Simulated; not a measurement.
Consider the formal exchange of groups at a B–C bond: `B[C@@H]1C[Si@@H]1F` + `O=CCO` → `BC(=O)CO` + `F[SiH]1CC1`.

Calculated with an electronic-structure code (gas phase, PBE0-D4/def2-TZVP geometries, no zero-point term in ΔE). CCSD(T)/CBS is the MP2 limit (def2-TZVPP, def2-QZVPP) plus CCSD(T) − MP2 in def2-TZVPP, frozen cores. DFT in def2-TZVPP. One conformer a species, not always the lowest. Close contacts that the SMILES don't draw, and that count in the energies: O···B 1.73 Å in `BC(=O)CO`.

```tsv
species	PBE energy (Eh)
`B[C@@H]1C[Si@@H]1F`	-493.71094
`O=CCO`	-228.88459
`BC(=O)CO`	-254.27329
`F[SiH]1CC1`	-468.30537
```

Problem. Work out ΔE.

Solution. ΔE = (-254.27329) + (-468.30537) − (-493.71094) − (-228.88459) = 0.01687 Eh = +44.3 kJ/mol. CCSD(T)/CBS gives +49.8 kJ/mol.

Largest T1 diagnostic among the species: 0.014.

In def2-TZVPP, CCSD(T) changes the Hartree–Fock value by −12.2 kJ/mol (the triples alone add −0.6 kJ/mol) and MP2 changes it by −8.5 kJ/mol.

Wall-clock times of runs on species here: PBE0-D4/def2-TZVP vibrational analysis (3 runs), 70 s to 3.2 min each. They ran on 2 threads of various Arm Neoverse and Intel Xeon processors. Shared hosts; development build.
